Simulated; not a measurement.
Reactions of C3H7BN2, SMILES `CBC(N)C#N`.

Gas-phase electronic energies from the program, PBE0-D4/def2-TZVP geometries. CCSD(T)/CBS is the MP2 limit (def2-TZVPP, def2-QZVPP) plus CCSD(T) − MP2 in def2-TZVPP, frozen cores. This one scheme is used for every species, atoms too. Functionals use def2-TZVPP. No spin–orbit coupling; open shells (•) take unrestricted orbitals. Spin–orbit coupling would lower the free atoms: a little for B, C. One conformer a species, not always the lowest.

| reaction | PBE-D4 (eV) |
| --- | --- |
| `CBC(N)C#N` + silanol → `N#CC(N)O[SiH3]` + `BC` | 0.87 |
| `CBC(N)C#N` → `BC1=NCN1C` | 1.46 |
| `CBC(N)C#N` + H₂ → `CBCN` + `C#N` | -0.19 |
| `CBC(N)C#N` + `C#CC#N` → `N#CC#CC#N` + `CBCN` | -0.09 |
| `CBC(N)C#N` + `OCCO[SiH3]` → `CBCCO` + `N#CC(N)O[SiH3]` | 0.01 |
| `CBC(N)C#N` → B• + 3 C• + 7 H• + 2 N• | 56.21 |
| `CBC(N)C#N` → `BN/C=N/C=C` | -0.58 |
| `CBC(N)C#N` → `BC=C(N)C=N` | 0.22 |
| `CBC(N)C#N` + CH₄ → `CBC(C)N` + `C#N` | 0.49 |
| `CBC(N)C#N` + `C[SiH](N)N` → `C[SiH](N)NC#N` + `CBCN` | 0.09 |

Question: Give the CCSD(T)/CBS values in the same order. (Estimate.)

Answer: The calculation gave: 0.90, 1.76, -0.29, 0.18, 0.05, 54.27, -0.34, 0.55, 0.38, 0.25 eV.

Largest T1 diagnostic: 0.015, for `N#CC#CC#N`.

Wall times of runs on species here (2 to 15 atoms): PBE-D4/def2-TZVPP single point (18 runs), 0.1 to 3.6 s each; CCSD(T)/def2-TZVPP single point (18 runs), 0.1 s to 15 min each. They ran on 2 to 4 threads of various AMD EPYC, Arm Neoverse and Intel Xeon processors (where recorded). Some hosts were shared, so the times are rough. The program was a development build.
